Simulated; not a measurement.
All-electron atom: Ga5+ in [Ne] 3s2 3p(1/2: 1, 3/2: 4) 3d(3/2: 4, 5/2: 5) (not the ground configuration).

Calculated with a radial shooting solver on a logarithmic mesh with Libxc functionals: Dirac Kohn-Sham, relativistic LDA (MacDonald-Vosko exchange, VWN5 correlation), spin-unpolarised, spherical densities, finite nucleus; Fermi nuclear charge, rms radius 3.9973 fm.

Energy parts (Ry):
part                       energy
total                 -3857.19180
kinetic                3925.42223
electron-nucleus      -9145.33105
Hartree                1498.85005
exchange-correlation   -136.13303

Orbitals (lengths in bohr, moments of r in powers of bohr; r(max) is where P^2 peaks; r(90%) holds 90 % of the orbital's charge):
orbital  occ.  eigenvalue (Ry)  r(90%)      <r>       <r^4>   r(max)
1s1/2       2        -754.8552  0.0871  0.04875  0.00002630  0.03189
2s1/2       2        -99.00199   0.338   0.2182    0.005484   0.1830
2p1/2       2        -88.60880   0.309   0.1885    0.003857   0.1445
2p3/2       4        -86.58575   0.314   0.1920    0.004100   0.1474
3s1/2       2        -17.08116   0.958   0.6426      0.3596   0.5623
3p1/2       1        -13.66725    1.00   0.6547      0.4280   0.5563
3p3/2       4        -13.38694    1.02   0.6643      0.4527   0.5644
3d3/2       4         -7.54542    1.16   0.7048      0.7960   0.5132
3d5/2       5         -7.50492    1.17   0.7083      0.8108   0.5157

The highest occupied level is 3d5/2 at -102.11 eV. The density falls to 0.001 e/bohr^3 at r = 2.23 bohr. Summed over all electrons, <r^2> = 9.465 bohr^2, which gives a Langevin (diamagnetic) susceptibility term of -7.5 x 10^-6 cm^3/mol. The electron density at the nucleus is 2.796e+04 e/bohr^3.

Time and hardware: the run behind this took 0.05 s of wall time on one thread (processor not recorded).
